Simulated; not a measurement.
Worked example: C4H9F + GaH2(OH) → C4H10O + GaH2F

Species: C4H9F `CCCCF`, singlet; GaH2(OH), singlet; C4H10O (1-butanol) `CCCCO`, singlet; GaH2F `[F][GaH2]`, singlet. The partners trade F for OH: C–F and Ga–OH bonds give way to C–OH and Ga–F.

Shapes, held fixed at every level: PBE0-D4/def2-TZVP. Flexible molecules stand in one conformer, not always the lowest. Programs: an electronic-structure code. Electronic energies: no zero-point or thermal term.

At CCSD(T)/def2-TZVPP; 1 Eh = 2625.50 kJ/mol:

```
 species   energy (Eh)
   C4H9F   -257.289038
GaH2(OH)  -2000.413314
  C4H10O   -233.280457
   GaH2F  -2024.431262
```

Question: Work out ΔE of the reaction at this level.

Answer: 
1. Products less reactants: (-233.280457) + (-2024.431262) − [(-257.289038) + (-2000.413314)] = -0.009367 Eh = -24.6 kJ/mol.

Other levels give -26.2 (MP2/def2-TZVPP) to -24.2 kJ/mol (PBE-D4/def2-TZVPP). No measured value is set beside it here. Relativity is left out for Ga unless named. Correlated rows may include outer-core shells of Ga, which these sets cover unevenly.

Time and hardware: 23 timed runs behind this (inputs of 4 to 15 atoms) needed 1.4 s to 16 min of wall time each (median 6.5 s), on 2 to 4 threads of Arm Neoverse V1 (where recorded). Some hosts were shared, and the program was a development build.
